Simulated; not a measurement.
`C=C(Cl)O[SiH3]` + H₂Se → `C=C(Cl)[SeH]` + `O[SiH3]`  (substitution at a C–O bond)

Isolated molecules relaxed with PBE0-D4/def2-TZVP; ΔE leaves out vibrations. CBS: MP2 limit from def2 TZ/QZ plus the TZ coupled-cluster correction, frozen cores. Functionals use def2-TZVPP. B3LYP here is the variant with VWN-RPA as its local correlation; programs differ in this. For Se outer-core shells are correlated without core-valence functions, which leaves a few kJ/mol of doubt a bond. Scalar relativity is left out up to krypton. Each species was taken in one conformer, which may not be the lowest.

(1) Is it downhill or uphill in electronic energy at CCSD(T)/CBS, and by how much? (An estimate is asked.)

(2) What do these levels give: PBE0-D4, ωB97X-V, ωB97M-V, PBE, PBE0, B3LYP, HF/def2-TZVPP, MP2/def2-TZVPP, SCS-MP2/def2-TZVPP, CCSD(T)/def2-TZVPP, HF/CBS(def2), CCSD/CBS(def2)? (Best estimate.)

Largest T1 diagnostic among the species: 0.012.

## Answers

(1) The program gave: Downhill: ΔE = -17.0 kJ/mol.

(2) The program gave: PBE0-D4 -6.6, ωB97X-V -4.6, ωB97M-V -6.2, PBE -8.5, PBE0 -7.7, B3LYP -7.0, HF/def2-TZVPP -2.7, MP2/def2-TZVPP -22.8, SCS-MP2/def2-TZVPP -20.0, CCSD(T)/def2-TZVPP -14.2, HF/CBS(def2) -2.9, CCSD/CBS(def2) -16.0 kJ/mol.

In def2-TZVPP, CCSD(T) changes the Hartree–Fock value by −11.4 kJ/mol (the triples alone add −1.0 kJ/mol) and MP2 changes it by −20.1 kJ/mol.

Wall-clock times of runs on species here (3 to 10 atoms): PBE0-D4/def2-TZVPP single point (4 runs), 0.56 to 4.2 s each; CCSD(T)/def2-TZVPP single point (4 runs), 1.4 s to 1.9 min each. They ran on 2 to 4 threads of various AMD EPYC and Arm Neoverse processors (where recorded). Some hosts were shared with other jobs. The program was a development build.
